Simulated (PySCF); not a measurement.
A GIAO shielding run with PySCF (density fitting, scalar relativity only through the core potential, gas phase) on W(NEt)Me4, C6H17NW:

```
$ OMP_NUM_THREADS=1 python probes_run.py task.json out

{"job": {"kind": "nmr", "xc": "KT2", "basis": {"default": "pcSseg-1", "W": "def2-TZVP"}, "pop": false}, "charge": 0, "multiplicity": 1}
W      0.020645    -0.010112    -0.612010
N     -0.084987     0.064249     1.112972
C     -0.156299     0.137547     2.529108
C      0.817529    -0.817010     3.205615
H      0.050658     1.175872     2.845755
H     -1.189534    -0.087724     2.849541
H      0.735035    -0.738789     4.300038
H      0.607532    -1.856989     2.914484
H      1.853753    -0.583853     2.919642
C      1.981555     0.362059    -1.392892
H      2.534344    -0.581279    -1.198118
H      2.549569     1.174722    -0.917405
H      1.972366     0.536917    -2.482877
C     -0.238702     2.087990    -1.159373
H      0.647448     2.654989    -0.831163
H     -1.133261     2.566575    -0.741115
H     -0.299264     2.160245    -2.259717
C     -2.075824     0.176654    -1.221954
H     -2.106326     0.249307    -2.323797
H     -2.589630     1.056984    -0.814798
H     -2.638441    -0.723520    -0.929466
C     -0.340513    -1.980829    -1.358909
H      0.626217    -2.492138    -1.159452
H     -0.528123    -2.003951    -2.445827
H     -1.125698    -2.564164    -0.857701
```

Hardware: 1 thread of an Arm Neoverse V1, shared host.

Q: How large is the calculation?

A: 74 electrons, 244 basis functions and 1275 auxiliary functions.

Q: How long does it take, and how much memory does it need?

A: 94 s of wall time, with 16 SCF cycles; peak memory 1 GiB. Times on a shared host scatter by some tens of per cent.

Q: And these other runs on the same molecule and hardware: GIAO shielding at PBE0/pcSseg-1 (def2-TZVP on W)?

A: PBE0/pcSseg-1 (def2-TZVP on W): 244 functions, 89 s.
